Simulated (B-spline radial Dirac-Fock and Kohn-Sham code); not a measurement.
# X-ray scattering factor of Hf⁴⁰⁺

System: Hf⁴⁰⁺, configuration 1s2 2s2 2p6 3s2 3p6 3d10 4s2 4p2.

Model: relativistic Hartree-Fock (Dirac-Fock) wave functions, averaged over the configuration. Program: a radial finite-basis atomic code. f₀ is the Fourier transform of the spherical electron density, S the Waller-Hartree incoherent function, and s = sin θ/λ.

```tsv
s (Å⁻¹)	f₀	S
0	32.000	0.000
0.04	31.981	0.021
0.05	31.970	0.032
0.06	31.957	0.046
0.07	31.942	0.063
0.09	31.903	0.104
0.11	31.856	0.155
0.14	31.767	0.250
0.17	31.658	0.366
0.22	31.432	0.604
0.27	31.152	0.895
0.34	30.676	1.378
0.42	30.023	2.020
0.53	28.965	3.011
0.66	27.534	4.265
0.82	25.612	5.818
1.02	23.144	7.658
1.27	20.205	9.749
1.58	17.003	12.074
1.98	13.621	14.707
2.46	10.474	17.378
3.07	7.706	20.159
3.83	5.821	22.838
```

f₀ starts at the number of electrons, 32, and has fallen to half at s ≈ 1.70 Å⁻¹. The sum of ⟨r²⟩ over the electrons is 1.622 bohr².

Values without a named source are computed, but for edge energies of neutral atoms, which are taken from tables.
